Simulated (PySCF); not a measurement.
Isomers of C5H8BFO2 side by side.

PySCF, PBE0/def2-SVPD, density fitting, gas phase; each molecule at its own PBE0-D3(BJ)/def2-SVP geometry, one conformer. Singlet excitations by full TDDFT with frozen cores and triplets by Tamm–Dancoff TDDFT. 

Torsions of the conformers computed, which needn't be the lowest (atom-mapped SMILES):
- `[CH3:1][CH2:2][B@@H-:3]1[O:4][C:5]([F:6])=[CH:7][CH:8]=[O+:9]1`: C1–C2–B3–O4 59°
- `[F:1][C@@H:2]1[CH2:3][C@@H:4]1[B:5]1[O:6][CH2:7][CH2:8][O:9]1`: C3–C4–B5–O6 -16°
- `[F:1][C@@H:2]1[CH2:3][O:4][B:5]([CH:6]2[CH2:7][CH2:8]2)[O:9]1`: O4–B5–C6–C7 -143°
- `[OH:1][B:2]([OH:3])[C@:4]12[CH2:5][C@:6]([F:7])([CH2:8]1)[CH2:9]2`: O1–B2–C4–C5 -65°, H–O1–B2–O3 0°, H–O3–B2–O1 0°

The conformers of `C=C[C@@H]1COBO[C@@H]1F`, `C=C(/C=C\F)CB(O)O` and `OB(O)C1=C[C@@H](F)CC1` aren't listed.

Reference: `CC[B@@H-]1OC(F)=CC=[O+]1`, with HOMO energy -7.17 eV, LUMO energy -2.33 eV, lowest singlet excitation 3.74 eV, lowest triplet excitation 2.86 eV and mean polarisability 80.9 au.

Changes against it:

| molecule | Δ electronic energy (kcal/mol) | Δ HOMO energy (eV) | Δ LUMO energy (eV) | Δ lowest singlet excitation (eV) | Δ lowest triplet excitation (eV) | Δ mean polarisability (au) |
| --- | --- | --- | --- | --- | --- | --- |
| F[C@@H]1C[C@@H]1B1OCCO1 | -12.7 | -0.82 | +2.73 | +3.40 | +4.04 | -6.2 |
| F[C@@H]1COB(C2CC2)O1 | -23.3 | -1.27 | +2.73 | +4.08 | +4.32 | -5.8 |
| OB(O)C1=C[C@@H](F)CC1 | -41.7 | -0.43 | +1.35 | +2.27 | +0.92 | -2.1 |
| OB(O)[C@]12C[C@](F)(C1)C2 | -5.2 | -1.63 | +1.85 | +3.84 | +4.64 | -5.0 |

Rows whose labels were lost:

| row | Δ electronic energy (kcal/mol) | Δ HOMO energy (eV) | Δ LUMO energy (eV) | Δ lowest singlet excitation (eV) | Δ lowest triplet excitation (eV) | Δ mean polarisability (au) |
| --- | --- | --- | --- | --- | --- | --- |
| P | -13.7 | -0.76 | +1.93 | +3.25 | +1.43 | -2.3 |
| Q | -19.6 | +0.38 | +1.27 | +1.81 | +0.20 | +4.3 |

Problem. Which row belongs to which of `C=C[C@@H]1COBO[C@@H]1F` and `C=C(/C=C\F)CB(O)O`?

Solution. P = `C=C[C@@H]1COBO[C@@H]1F` and Q = `C=C(/C=C\F)CB(O)O`. P and Q are told apart most clearly by the lowest singlet excitation (+3.25 against +1.81 eV).

Problem. Which row has the smallest HOMO–LUMO gap and which the largest, and does the HOMO or the LUMO shift more there?

Solution. Smallest, counted from the reference: Q, +0.89 eV (HOMO +0.38, LUMO +1.27), the larger shift being that of the LUMO. Largest: `F[C@@H]1COB(C2CC2)O1`, +4.00 eV (HOMO -1.27, LUMO +2.73), the larger shift being that of the LUMO. The gap of the reference itself lies below all of them.

Cost: 7 timed runs behind this (TDDFT PBE0/def2-SVPD; inputs of 17 atoms) needed 1.9 to 7.2 min of wall time each (median 2.4 min), on one thread of Arm Neoverse V1 or Arm Neoverse V2. The hosts were shared with other jobs.
